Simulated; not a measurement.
Reactions of `CC1CCO1`.

Computed with an electronic-structure code on PBE0-D4/def2-TZVP structures; ΔE is electronic, products minus reactants. CCSD(T)/CBS is the MP2 limit (def2-TZVPP, def2-QZVPP) plus CCSD(T) − MP2 in def2-TZVPP, frozen cores. This one scheme is used for every species, atoms too. For atomizations the MP2-based limit and the directly extrapolated one differ by several kJ/mol either way, and by 10 to 25 for some Ge, Se and Sn compounds, so smaller differences from it don't rank the levels. DFT in def2-TZVPP. B3LYP here is the variant with VWN-RPA as its local correlation; programs differ in this. No spin–orbit coupling; open shells (•) take unrestricted orbitals. Spin–orbit coupling would lower the free atoms: a little for C, O. Elements past krypton have def2 core potentials. For I outer-core shells are correlated without core-valence functions, so the limit isn't a true one: a few kJ/mol of doubt a bond, and 10 to 20 or more in all where bonds break to atoms. Each species was taken in one conformer, which may not be the lowest.

```
                                   reaction  CCSD(T)/CBS(def2) (kJ/mol)
                      `CC1CCO1` → `CC1COC1`                          14
          `CC1CCO1` + H–F → `FC1CCO1` + CH₄                           9
`CC1CCO1` + `NC(N)S` → `CSC(N)N` + `C1COC1`                          31
   `CC1CCO1` → `C1COC1` + `[CH2]` (triplet)                         458
               `CC1CCO1` → 4 C• + 8 H• + O•                           ?
                     `CC1CCO1` → `C/C=C\OC`                           ?
                       `CC1CCO1` → `C=CCCO`                         -26
           `CC1CCO1` + HI → `IC1CCO1` + CH₄                           ?
                     `CC1CCO1` → `CCC(C)=O`                        -109
                    `CC1CCO1` → `CC1(C)CO1`                          -8
```

Problem. Fill in the missing values. (An estimate is asked.)

Solution. The program gave: `CC1CCO1` → 4 C• + 8 H• + O•: +5214.4 kJ/mol; `CC1CCO1` → `C/C=C\OC`: +1.1 kJ/mol; `CC1CCO1` + HI → `IC1CCO1` + CH₄: -4.5 kJ/mol.

Largest T1 diagnostic: 0.013, for `CCC(C)=O`.

Wall-clock times of runs on species here (2 to 13 atoms): PBE0-D4/def2-TZVPP single point (15 runs), 0.15 to 3.6 s each; PBE0-D4/def2-TZVP relaxation (15 runs), 0.76 to 47 s each; MP2/def2-QZVPP single point (11 runs), 8 to 35 s each; CCSD(T)/def2-TZVPP single point (15 runs), 0.25 s to 4.6 min each. They ran on 2 to 4 threads of various AMD EPYC, Arm Neoverse and Intel Xeon processors (where recorded). Some hosts were shared, so the times are rough. The program was a development build.
